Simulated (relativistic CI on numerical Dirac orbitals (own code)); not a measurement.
Method of calculation: Dirac-Coulomb-Breit CI, KLI orbitals optimised for each configuration, model QED, unscaled Slater integrals (own radial code, finite nucleus).

CI space (outside the closed core [Ar]): 3d10 4s2, 3d10 4s 4p, 3d10 4p2, 3d10 4s 4d, 3d10 4s 4f, 3d10 4d2, 3d10 4p 4d, 3d10 4f2, 3d10 4p 4f, 3d10 4d 4f, 3d10 4s 5s, 3d10 4s 5p, 3d10 4s 5d, 3d10 4s 5f, 3d10 4s 5g, 3d10 4s 6s, 3d10 4s 6p, 3d9 4s2 4p, 3d10 4s 6d, 3d10 4s 6f, 3d10 4s 7s, 3d9 4s2 4d, 3d9 4s2 4f, 3d9 4s2 5s, 3d9 4s2 5p, 3d9 4s2 5d. Double excitations out of closed p, d and f shells are left out; levels of such configurations are missing from the list, as are those of other unlisted configurations, and high levels can miss mixing partners. These lack a partner that the ground configuration has and come out too high: 3d9 4s2 4p, 3d9 4s2 4d, 3d9 4s2 4f, 3d9 4s2 5s, 3d9 4s2 5p.

At this charge energies of transitions that change n are usually good to better than 1 %, and those within a shell (Δn = 0) to a few per cent.

Outline of the computed level scheme of Sg LXXVII. Lowest level of each configuration: 3d10 4s2 1S_0 at 0.00 eV; 3d10 4s 4p 3P°_0 at 170.70 eV; 3d10 4p2 3P_0 at 386.94 eV; 3d10 4s 4d 3D_1 at 1153.34 eV; 3d10 4p 4d 3F°_2 at 1332.63 eV; 3d10 4s 4f 3F°_2 at 1566.37 eV; 3d10 4p 4f 3G_3 at 1753.76 eV; 3d10 4d2 3F_2 at 2319.03 eV.

Some strong electric-dipole decays among the lowest 45 levels: 3d10 4d2 3P_0 → 3d10 4p 4d 3D°_1 (3.3e+13 s⁻¹); 3d10 4p2 1S_0 → 3d10 4s 4p 1P°_1 (2.7e+13 s⁻¹); 3d10 4s 4d 3D_2 → 3d10 4s 4p 3P°_1 (2.3e+13 s⁻¹); 3d10 4p 4d 3D°_1 → 3d10 4p2 3P_0 (2.3e+13 s⁻¹); 3d10 4p 4d 3F°_3 → 3d10 4s 4d 3D_2 (1.9e+13 s⁻¹); 3d10 4s 4p 1P°_1 → 3d10 4s2 1S_0 (1.9e+13 s⁻¹); 3d10 4d2 3F_2 → 3d10 4p 4d 3F°_2 (1.7e+13 s⁻¹); 3d10 4d2 3P_1 → 3d10 4p 4d 3P°_2 (1.7e+13 s⁻¹).

LS names give the leading component of a level, which can be under half, so a name can repeat, a term be missing and a line seem to break the LS rules.

Time and hardware: the calculation behind this took 1.4 s (wall time) on one thread of Intel Xeon 6975P-C (Granite Rapids). The host was shared, so the time is rough.
